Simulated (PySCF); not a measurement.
Spinor energies of Md⁷¹⁺ (mendelevium, charge +71)

Start: [Ar] 3d10 4s2. Calculated with PySCF 2.14 in an uncontracted even-tempered set (17 s from 6.4 bohr⁻², ratio 2.6; 15 p from 8.3 bohr⁻², ratio 2.6; 10 d from 8.3 bohr⁻², ratio 2.6; 6 f from 8.5 bohr⁻², ratio 2.8): generalised Hartree-Fock with the X2C-1e Hamiltonian and a Gaussian nucleus; spin-orbit coupling (SO) screened by Boettger's factors.

| spinor shell | electrons | ε, screened SO (eV) | weight of nominal j (screened SO) | rms radius, screened SO (bohr) |
| --- | --- | --- | --- | --- |
| 1s1/2 | 2 | -151309.3 | 1.000 | 0.0131 |
| 2s1/2 | 2 | -33382.9 | 1.000 | 0.0533 |
| 2p1/2 | 2 | -32454.7 | 1.000 | 0.0442 |
| 2p3/2 | 4 | -26277.0 | 1.000 | 0.0549 |
| 3s1/2 | 2 | -12051.9 | 1.000 | 0.134 |
| 3p1/2 | 2 | -11640.1 | 1.000 | 0.127 |
| 3d3/2 | 4 | -9509.8 | 1.000 | 0.126 |
| 3d5/2 | 6 | -9211.3 | 1.000 | 0.130 |
| 4s1/2 | 2 | -5931.7 | 1.000 | 0.267 |

Question: Where does 3p3/2 lie, and what is the 3p spin-orbit splitting (screened SO)?

Answer: At -10102.4 eV, 1537.7 eV above 3p1/2.

```csv
quantity,screened SO
E (hartree),-31002.89775
M_J,0
⟨J²⟩,0.000
⟨L²⟩,0.270
⟨S²⟩,0.270
```

Breit and QED terms are absent; they matter most for the inner s and p1/2 levels.

Densities and radii are taken from the X2C orbitals without a picture-change correction, which distorts them close to the nucleus.

Timing: the PySCF run behind this took 16 s of wall time on one thread of Arm Neoverse V2. The host was shared, so the time is rough. Work shared with other runs, such as the integrals, isn't counted.
